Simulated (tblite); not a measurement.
C4H2N2O.
Structure used (GFN2-xTB), in Å, numbered top down from 1:
```xyz
9
C4H2N2O angstrom
N      3.1167   -0.3469   -0.0643
C      1.9748   -0.2521   -0.0518
C      0.5817   -0.0931   -0.0233
C     -0.1965    0.9908    0.3146
N     -1.4982    0.6397    0.1790
C     -1.4775   -0.5920   -0.2190
O     -0.2587   -1.1036   -0.3642
H      0.1026    1.9669    0.6357
H     -2.3313   -1.2036   -0.4317
```

Structure optimised with GFN2-xTB, isolated species.

Masses are those of the commonest isotopes; rigid-rotor values at the optimised geometry. 

Task: What are A, B and C (MHz)?

Result: Ia = 51.10, Ib = 245.16, Ic = 296.26 u·Å²; 505379 MHz·u·Å²/I gives A = 9890, B = 2061, C = 1706 MHz.

Task: What kind of rotor is it?

Result: A near-prolate asymmetric top; Ray's κ = -0.913.

Task: What does the inertial defect say?

Result: Planar: Δ = Ic − Ia − Ib = 0.00 u·Å². For a rigid frame Δ = −2 Σ m c², so it vanishes when all atoms lie in the ab plane; here none is more than 0.01 Å from it.

Task: List the rotational levels J(Ka,Kc) to J = 5 (MHz).

Result: Above 0(0,0):
J = 1: 1(0,1) 3767, 1(1,1) 11596, 1(1,0) 11951
J = 2: 2(0,2) 11290, 2(1,2) 18775, 2(1,1) 19841, 2(2,1) 43327, 2(2,0) 43338
J = 3: 3(0,3) 22544, 3(1,3) 29536, 3(1,2) 31669, 3(2,2) 54628, 3(2,1) 54687, 3(3,1) 94667, 3(3,0) 94667
J = 4: 4(0,4) 37496, 4(1,4) 43871, 4(1,3) 47425, 4(2,3) 69688, 4(2,2) 69865, 4(3,2) 109759, 4(3,1) 109760, 4(4,1) 165781, 4(4,0) 165781
J = 5: 5(0,5) 56099, 5(1,5) 61769, 5(1,4) 67095, 5(2,4) 88498, 5(2,3) 88908, 5(3,3) 128633, 5(3,2) 128640, 5(4,2) 184643, 5(4,1) 184644, 5(5,1) 256675, 5(5,0) 256675

Task: Estimate the classical rotational partition function at 10 K, 298.15 K and 500 K.

Result: Point group Cs, symmetry number σ = 1; q = (√π/σ)·√((kT/h)³/(ABC)), k/h = 20836.6 MHz/K: 904 at 10 K, 147000 at 298.15 K, 320000 at 500 K.

Its GFN2-xTB frequencies are all real (lowest 157 cm⁻¹). Zero-point vibration and centrifugal distortion are left out.

Hardware: an Arm Neoverse N1 with one thread (shared host). Cost: 0.13 s of wall time. This is the geometry optimisation.

These are computed values.
